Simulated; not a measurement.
Input (PBE/def2-TZVP):

Input:
```yaml
crystal:
  periodic: [false, false, false]
  atoms:
    - {symbol: Hg, position_ang: [-0.00000000, -0.00000000, -0.39797072]}
    - {symbol: Cl, position_ang: [0.00000000, 0.00000000, 1.87280339]}
basis:
  gaussian:
    orbitals: def2-TZVP
hamiltonian:
  xc: {name: PBE}
total_charge: 1
relax: {f_tol: 0.003, max_steps: 100}
```

End of the output:

```
the calculation of the forces begins
reference -16686.37901479 eV, -613.2131183597 hartree; 18, 18 occupied and 62, 62 virtual orbitals, 646 factors
relax step   1: F+E_penalty+E_count = -16686.37897730 eV  Δ(F+E_penalty+E_count) = +0.000e0 eV  max|allowed force component| = 1.693e-1 eV/Å  Δτ_max = 0.0000 Å  (91 SCF iters, accepted)
these checks for a lower state are left out or cut short: starts, cluster_reference, orbital_swaps, neighbouring_geometries, increment
integrals: 0.02 GiB planned
646 factors; their error is unknown
mean field: 0.16 GiB planned
mean field -16686.38004321 eV, -613.2131561535 hartree, gradient 6.6e-5 eV, S^2 0.000000; 0 other end points of the search recorded, 0 dependent functions left out
the calculation of the forces begins
reference -16686.38008066 eV, -613.2131575297 hartree; 18, 18 occupied and 62, 62 virtual orbitals, 646 factors
relax step   2: F+E_penalty+E_count = -16686.38004321 eV  Δ(F+E_penalty+E_count) = -1.066e-3 eV  max|allowed force component| = 1.285e-2 eV/Å  Δτ_max = 0.0058 Å  (26 SCF iters, accepted)
these checks for a lower state are left out or cut short: starts, cluster_reference, orbital_swaps, neighbouring_geometries, increment
integrals: 0.02 GiB planned
646 factors; their error is unknown
mean field: 0.16 GiB planned
mean field -16686.38004916 eV, -613.2131563721 hartree, gradient 2.6e-5 eV, S^2 0.000000; 0 other end points of the search recorded, 0 dependent functions left out
the calculation of the forces begins
reference -16686.38008661 eV, -613.2131577482 hartree; 18, 18 occupied and 62, 62 virtual orbitals, 646 factors
relax step   3: F+E_penalty+E_count = -16686.38004916 eV  Δ(F+E_penalty+E_count) = -5.948e-6 eV  max|allowed force component| = 1.674e-4 eV/Å  Δτ_max = 0.0005 Å  (20 SCF iters, accepted)
integrals: 0.02 GiB planned
646 factors; their error is unknown
mean field: 0.16 GiB planned
mean field evaluation 64: about -16686.3800 eV, gradient 6.6e-5 eV
mean field -16686.38004916 eV, -613.2131563721 hartree, gradient 2.6e-5 eV, S^2 0.000000; 4 other end points of the search recorded, 0 dependent functions left out
the calculation of the forces begins
reference -16686.38008661 eV, -613.2131577482 hartree; 18, 18 occupied and 62, 62 virtual orbitals, 646 factors
Total energy: -16686.38008661 eV, -613.2131577482 hartree
Atom 0 at    -0.000000    -0.000000    -0.391696 Å, force    -0.000000    -0.000000    -0.000167 eV/Å
Atom 1 at     0.000000     0.000000     1.866529 Å, force     0.000000     0.000000     0.000167 eV/Å
Dipole moment:    -0.000000    -0.000000    -0.406728 e Å
```
